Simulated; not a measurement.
Results at the PBE0-D4/def2-TZVP geometry: HOMO–LUMO gap (ωB97M-V/def2-TZVPP) 11.94 eV; LUMO energy (PBE/def2-TZVPP) -0.02 eV; LUMO energy (PBE0/def2-TZVPP) 0.84 eV.

Each molecule was computed in one conformer, which needn't be the lowest.

Problem. Which molecule gave them?
A. `C[SiH](Cl)N=C=O`
B. `[SiH3]O[SiH3]`
C. `C[Si]([SiH3])(Cl)Cl`
D. `CN[SiH](Cl)OC`

Solution. D. The others give `[SiH3]O[SiH3]`: 12.51, -1.10, -0.22; `C[Si]([SiH3])(Cl)Cl`: 11.68, -1.10, -0.24; `C[SiH](Cl)N=C=O`: 12.97, -0.91, 0.08.

Wall-clock times of runs on species here: PBE0-D4/def2-TZVP vibrational analysis (3 runs), 40 s to 3.2 min each. They ran on 4 threads of Arm Neoverse V2 (where recorded). Some shared hosts; development build.
